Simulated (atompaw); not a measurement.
**Building the PAW (atompaw) potential for Pr (PBE, scalar-relativistic).**

- Element: Pr (Z = 59)
- Generator: atompaw 4.2.0.5
- Type: PAW
- Functional: PBE
- Relativity: scalar-relativistic
- Frozen core: [Kr] 4d10 5s2
- Valence charge: 11
- Reference configuration: 4f3 5p6 5d0 6s2 6p0
- Partial waves: 6s (bound); 6s channel at 0.1 Ry; 5p (bound); 6p (bound, empty); 5d (bound, empty); 5d channel at 0.3 Ry; 4f (bound); 4f channel at 2.65 Ry
- Local potential: bessel scheme, radius 2.75 bohr
- Core correction: smooth core density matched at 1.85 bohr
- Augmentation charge: besselshape compensation charge, radius 2.40 bohr; PAW radius 3.00 bohr; waves and projectors: bloechl

All-electron outer shells of the reference configuration (PBE, scalar-relativistic, ld1.x):

| shell | level (eV) | outermost node (bohr) | outermost maximum (bohr) |
| --- | --- | --- | --- |
| 4d | -110.50 | 0.30 | 0.64 |
| 5s | -39.03 | 0.74 | 1.35 |
| 5p | -21.47 | 0.79 | 1.53 |
| 6s | -3.46 | 1.81 | 3.85 |
| 5d | -2.02 | 0.91 | 2.28 |
| 4f | -1.25 | – | 0.69 |
| 6p | -1.24 | 2.18 | 5.13 |

Question: Is a potential produced?

Answer: No. atompaw 4.2.0.5 stopped with "atompaw: The overlap operator has at least one negative eigenvalue!": the overlap operator built from these waves and projectors is not positive definite.

The atompaw run behind this lasted 70 s of wall time on one thread (processor not recorded).
